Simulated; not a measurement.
Calculation: LC-ωPBE/cc-pVTZ // B3LYP-D3(BJ)/def2-TZVP.

Input:
```yaml
crystal:
  periodic: [false, false, false]
  atoms:
    - { symbol: O, position_ang: [1.512321, -0.174298, 0.082043] }
    - { symbol: Si, position_ang: [-0.171924, 0.020477, -0.009358] }
    - { symbol: H, position_ang: [-0.263008, 1.435795, -0.502018] }
    - { symbol: H, position_ang: [-0.52128, -1.059647, -0.992513] }
    - { symbol: H, position_ang: [-0.556107, -0.222326, 1.421845] }
basis:
  gaussian: { orbitals: cc-pVTZ }
hamiltonian:
  xc: lc_wpbe
total_charge: 1
magnetization:
  spin_polarized: true
  initial_magnetization: 2
```

Output:

```
WARN dft: RAYON_NUM_THREADS=2 ignored (pool sized by the plan → 2); use --threads N
Functional definition: LC-wPBE
622 factors; their error is unknown
210 factors; integrals over basis functions are off by at most 2.6e-5 eV
mean field evaluation 1: about -9932.1763 eV, gradient 7.6e1 eV
mean field evaluation 2: about -9745.2579 eV, gradient 1.4e2 eV
mean field evaluation 4: about -9956.4545 eV, gradient 6.3e0 eV
mean field evaluation 8: about -9957.8163 eV, gradient 5.0e-1 eV
mean field evaluation 16: about -9957.7915 eV, gradient 1.2e-3 eV
mean field -9957.79151621 eV, -365.9420885872 hartree, gradient 2.0e-5 eV, S^2 2.020900; 2 other end points of the search recorded, 0 dependent functions left out
reference -9957.79151621 eV, -365.9420885874 hartree; 13, 11 occupied and 93, 95 virtual orbitals, 622 factors
Total energy: -9957.79151621 eV, -365.9420885874 hartree
```
